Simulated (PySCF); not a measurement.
Electron correlation in At³⁺ (astatine, charge +3)

[Xe] 4f14 5d10 6s2 6p2, high-spin 3P determinant. Computed with PySCF 2.14 in x2c-TZVPPall with one added diffuse shell each of s, p, d, f type (12s8p7d4f, 99 functions), with scalar relativity by spin-free X2C-1e. Frozen: [Kr] 4d10 4f14; 22 electrons correlated.

```csv
level,correlation energy (mhartree)
CCSD,-495.44
(T),-7.00
CCSD(T),-502.44
```

Diagnostics: T1 = 0.0042, D1 = 0.0213, largest double amplitude 0.055.

Spin-orbit coupling is strong in this species (close to jj coupling), so the high-spin LS determinant is a model state, not a physical level.

Cost of the coupled-cluster step: about 70 core-seconds, for 22 correlated electrons.

Iterations:

```
CC2 = 0
CCSD nocc = (np.int64(12), np.int64(10)), nmo = (69, 69)
frozen orbitals [[0, 1, 2, 3, 4, 5, 6, 7, 8, 9, 10, 11, 12, 13, 14, 15, 16, 17, 18, 19, 20, 21, 22, 23, 24, 25, 26, 27, 28, 29], [0, 1, 2, 3, 4, 5, 6, 7, 8, 9, 10, 11, 12, 13, 14, 15, 16, 17, 18, 19, 20, 21, 22, 23, 24, 25, 26, 27, 28, 29]]
max_cycle = 100
direct = 0
conv_tol = 1e-08
conv_tol_normt = 1e-06
diis_space = 8
diis_start_cycle = 0
Init t2, MP2 energy = -0.532943641088436
Init E_corr(UCCSD) = -0.53294364108907
cycle = 1  E_corr(UCCSD) = -0.48570093015514  dE = 0.0472427109  norm(t1,t2) = 0.0459988
cycle = 2  E_corr(UCCSD) = -0.495992595680576  dE = -0.0102916655  norm(t1,t2) = 0.00940709
cycle = 3  E_corr(UCCSD) = -0.495074061345689  dE = 0.000918534335  norm(t1,t2) = 0.00269568
cycle = 4  E_corr(UCCSD) = -0.49544815930861  dE = -0.000374097963  norm(t1,t2) = 0.000879615
cycle = 5  E_corr(UCCSD) = -0.495445899823171  dE = 2.25948544e-06  norm(t1,t2) = 9.92012e-05
cycle = 6  E_corr(UCCSD) = -0.49544024602275  dE = 5.65380042e-06  norm(t1,t2) = 1.72072e-05
cycle = 7  E_corr(UCCSD) = -0.495440912873745  dE = -6.66850995e-07  norm(t1,t2) = 3.10766e-06
cycle = 8  E_corr(UCCSD) = -0.495440971632768  dE = -5.87590223e-08  norm(t1,t2) = 3.82632e-07
cycle = 9  E_corr(UCCSD) = -0.4954409516995  dE = 1.99332677e-08  norm(t1,t2) = 8.06035e-08
cycle = 10  E_corr(UCCSD) = -0.495440951372468  dE = 3.27032235e-10  norm(t1,t2) = 1.03807e-08
UCCSD converged
E(UCCSD) = -22865.66737242292  E_corr = -0.4954409513724676
UCCSD(T) correction = -0.00699691041189413
```

This basis was not built for core-valence correlation, so the inner-shell part is incomplete.

Spin-orbit coupling is strong in this species, so the high-spin LS determinant is a model state.
